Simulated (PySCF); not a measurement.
# UHF on Rn⁺ (radon, charge +1)

Configuration: [Xe] 4f14 5d10 6s2 6p5, 2P determinant. Computed with PySCF 2.14 in x2c-TZVPPall with one added diffuse shell each of s, p, d, f type (12s8p7d4f, 99 functions), with scalar relativity by spin-free X2C-1e.

```json
{
 "Total energy": "-23555.655856 hartree",
 "One-electron energy": "-32105.2692 hartree",
 "Hartree (Coulomb) energy": "8972.9686 hartree",
 "Exchange energy": "-423.3553 hartree",
 "⟨S²⟩": "0.7582",
 "⟨L²⟩": "2.037",
 "Sum of ⟨r⟩": "48.99 bohr",
 "Sum of ⟨r²⟩": "65.15 bohr²",
 "Traceless quadrupole moment −½Σ⟨3z² − r²⟩ along its main axis": "2.27 e·bohr²",
 "Langevin diamagnetic susceptibility": "-51.6 ×10⁻⁶ cm³/mol"
}
```

```csv
shell,electrons,mean orbital energy (hartree),spread (hartree),"rms radius, mean of both spins (bohr)"
1s α,1,-3637.22849,0,0.0169
1s β,1,-3637.22681,0,0.0169
2s α,1,-668.63092,0,0.0683
2s β,1,-668.63042,0,0.0683
2p α,3,-570.49836,0.00247,0.0635
2p β,3,-570.49694,0.00102,0.0635
3s α,1,-167.08627,0,0.174
3s β,1,-167.08484,0,0.174
3p α,3,-138.81597,0.00586,0.178
3p β,3,-138.81383,0.00057,0.178
3d α,5,-110.01747,0.00497,0.163
3d β,5,-110.01672,0.00335,0.163
4s α,1,-41.64501,0,0.379
4s β,1,-41.64201,0,0.379
4p α,3,-32.19596,0.01158,0.404
4p β,3,-32.19237,0.00263,0.404
4d α,5,-21.23458,0.01109,0.427
4d β,5,-21.23292,0.00793,0.427
4f α,7,-9.40259,0.01199,0.441
4f β,7,-9.40128,0.00956,0.441
5s α,1,-8.76195,0,0.821
5s β,1,-8.75344,0,0.821
5p α,3,-5.89217,0.02432,0.924
5p β,3,-5.88408,0.00300,0.924
5d α,5,-2.44051,0.02970,1.15
5d β,5,-2.43254,0.01490,1.15
6s α,1,-1.42655,0,2.00
6s β,1,-1.33754,0,2.00
6p α,3,-0.75980,0.06022,2.50
6p β,2,-0.71963,0,2.50
```

Spin-orbit coupling, absent here, splits the open shell strongly.

Densities and radii are taken from the X2C orbitals without a picture-change correction, which distorts them close to the nucleus.

Spin-orbit constants ζ (cm⁻¹) from the X2C one-electron operator on these orbitals: bare nucleus, nucleus screened by l(l+1)(2l+1)/3 electrons, and screened by the Breit-Pauli mean field of the electrons.

```
shell      bare  screened nucleus  mean field
   2p  13370000          13060000         n/a
   3p   3066000           2995000         n/a
   3d    467000            412700         n/a
   4p    760900            743200         n/a
   4d    106400             94020         n/a
   4f     23620             15930         n/a
   5p    150200            146800         n/a
   5d     15350             13560         n/a
   6p     18520             18090         n/a
```

To first order the Landé constant is A = -18090 cm⁻¹, so the lowest level has J = 3/2 and lies 1.12 eV below the centre of the term. First order in ζ underestimates the shift of the j = l − 1/2 level at high Z.
